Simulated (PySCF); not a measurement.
In(Cl)3(SH2) (Cl₃H₂InS), SMILES S.[Cl][In]([Cl])[Cl] (of its parts, which are bonded in the computed structure), neutral, multiplicity 1. Atoms are numbered in the order given.

```xyz
7

In     0.2311    -0.1942     0.0000
Cl     2.3375     0.8470     0.0000
Cl    -0.6118    -1.1120     2.0120
Cl    -0.6118    -1.1120    -2.0120
S     -1.6069     1.9010     0.0000
H     -2.2761     1.2549     0.9869
H     -2.2761     1.2549    -0.9869
```
Charge 0, spin multiplicity 1.

The structure is a stationary point at B3LYP-D3(BJ)/def2-SVP. The structure was generated by enumeration; whether it is a known compound was not checked. The def2 effective core potentials stand for the cores of In; spin–orbit coupling is left out.

Computed with B3LYP/def2-TZVP in PySCF.

ESP charges are fitted to the potential on shells at 1.4 to 2.0 van der Waals radii. Atomic charges (e):

```json
[
 {"atom": "In1", "ESP fit": "0.59", "Mulliken": "…"},
 {"atom": "Cl2", "ESP fit": "-0.25", "Mulliken": "…"},
 {"atom": "Cl3", "ESP fit": "-0.29", "Mulliken": "…"},
 {"atom": "Cl4", "ESP fit": "-0.29", "Mulliken": "…"},
 {"atom": "S5", "ESP fit": "-0.07", "Mulliken": "…"},
 {"atom": "H6", "ESP fit": "0.16", "Mulliken": "…"},
 {"atom": "H7", "ESP fit": "0.16", "Mulliken": "…"}
]
```

Question: Some entries are withheld; supply them. (The exact figures need the calculation; the answer reports its results.)

Answer: 
- In1, Mulliken: 0.87
- Cl2, Mulliken: -0.35
- Cl3, Mulliken: -0.37
- Cl4, Mulliken: -0.37
- S5, Mulliken: -0.18
- H6, Mulliken: 0.21
- H7, Mulliken: 0.21
